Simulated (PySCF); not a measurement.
# Ionisation energy of Ac(82+) by level of theory

Ac(82+) [He] 2s2 2p3 (4S) → Ac(83+) [He] 2s2 2p2 (3P), as a difference of total energies. All numbers are calculated (PySCF 2.14, the spin-free X2C one-electron Hamiltonian (Gaussian nucleus), in an uncontracted even-tempered set (15 s from 70 bohr⁻², ratio 2.5; 11 p from 91 bohr⁻², ratio 2.5; 5 d from 330 bohr⁻², ratio 2.7; 4 f from 500 bohr⁻², ratio 2.7)). Correlated levels: nothing frozen; virtual orbitals above 40 to 60 times the deepest correlated orbital energy dropped. The calculations carry no spin-orbit coupling.

| method | ionisation energy (eV) |
| --- | --- |
| UHF | 25857.5 |
| MP2 (all electrons) | 25858.0 |
| SCS-MP2 (all electrons) | 25857.5 |
| CCSD (all electrons) | 25857.9 |
| CCSD(T) (all electrons) | 25857.9 |

Spin-orbit coupling is strong in these open shells (close to jj coupling). The scalar numbers leave it out and a first-order estimate fails, so it can dominate the gap to the real levels.

For this ion Breit and QED terms and the two-electron picture change, all absent here, outweigh the differences among the correlated methods.

For comparison: 24760 ± 170 eV (theoretical estimate listed by NIST; NIST Atomic Spectra Database, ionization energies).
